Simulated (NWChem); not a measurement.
System meant: GaH₂SF₃; SMILES of its parts S.[F][Ga]([F])[F]

Input file for NWChem:

```
start job
memory heap 200 mb stack 900 mb global 1100 mb
geometry units angstroms noautoz
  Ga     0.050247    -0.514999    -0.067158
  F      1.014889    -1.248226     1.185647
  F     -1.690655    -0.487422     0.131744
  F      0.642820    -0.574329    -1.715336
  S      0.351221     1.965766     0.195218
  H      0.559401     2.067497    -1.138959
  H     -0.988435     2.127545     0.081978
end
basis spherical
  Ga library def2-svp
  F library def2-svp
  S library def2-svp
  H library def2-svp
end
dft
  xc b3lyp
  iterations 4
  mulliken
end
task dft energy
```

End of the output:

```
    Atom       Charge   Shell Charges
 -----------   ------   -------------------------------------------------------
    1 Ga  31    30.85   2.00  2.00  1.92  0.56  0.20  5.99  5.83  0.96  0.55  7.83  2.06  0.96
    2 F    9     9.20   1.98  1.01  0.76  3.21  2.23  0.00
    3 F    9     9.21   1.98  1.01  0.77  3.21  2.24  0.00
    4 F    9     9.21   1.98  1.01  0.77  3.21  2.24  0.00
    5 S   16    15.60   2.00  1.95  0.97  0.61  5.81  1.88  2.32  0.06
    6 H    1     0.96   0.60  0.28  0.08
    7 H    1     0.96   0.60  0.28  0.08

 center of mass
 --------------
 x =   0.00009100 y =  -0.11762454 z =   0.01016620

 moments of inertia (a.u.)
 ------------------
         983.538104835652          -0.000000000000           0.000000000000
          -0.000000000000         611.365878518077          -0.000000000000
           0.000000000000          -0.000000000000         987.571943182475

     Multipole analysis of the density
     ---------------------------------

     L   x y z        total         alpha         beta         nuclear
     -   - - -        -----         -----         ----         -------
     0   0 0 0     -0.000000    -38.000000    -38.000000     76.000000

     1   1 0 0     -0.002413     -0.001207     -0.001207      0.000000
     1   0 1 0      1.898896      0.949448      0.949448     -0.000000
     1   0 0 1     -0.246693     -0.123346     -0.123346     -0.000000

     2   2 0 0    -35.177696    -92.286036    -92.286036    149.394377
     2   1 1 0     -0.009154      0.012624      0.012624     -0.034402
     2   1 0 1     -0.010638      0.003309      0.003309     -0.017255
     2   0 2 0    -27.745920   -188.898779   -188.898779    350.051639
     2   0 1 1     -0.810222      1.335363      1.335363     -3.480948
     2   0 0 2    -36.241125    -90.944696    -90.944696    145.648267

 ------------------------------------------------------------------------
 dft energy failed                                                                                  0
 ------------------------------------------------------------------------
 ------------------------------------------------------------------------
  current input line :
    23: task dft energy
 ------------------------------------------------------------------------
 ------------------------------------------------------------------------
 This type of error is most commonly associated with calculations not reaching convergence criteria
 ------------------------------------------------------------------------
 For more information see the NWChem manual at https://nwchemgit.github.io

0:dft energy failed:Received an Error in Communication
```

### Question
Find the fault in this run and fix the input.

### Answer
The run did not converge; its last values are not results. Cause: the SCF was allowed too few iterations. This input runs:
```
start job
memory heap 200 mb stack 900 mb global 1100 mb
geometry units angstroms noautoz
  Ga     0.050247    -0.514999    -0.067158
  F      1.014889    -1.248226     1.185647
  F     -1.690655    -0.487422     0.131744
  F      0.642820    -0.574329    -1.715336
  S      0.351221     1.965766     0.195218
  H      0.559401     2.067497    -1.138959
  H     -0.988435     2.127545     0.081978
end
basis spherical
  * library def2-svp
end
dft
  xc b3lyp
  iterations 150
  mulliken
end
task dft energy
```
It converges to -2623.37067 Ha (B3LYP/def2-SVP).
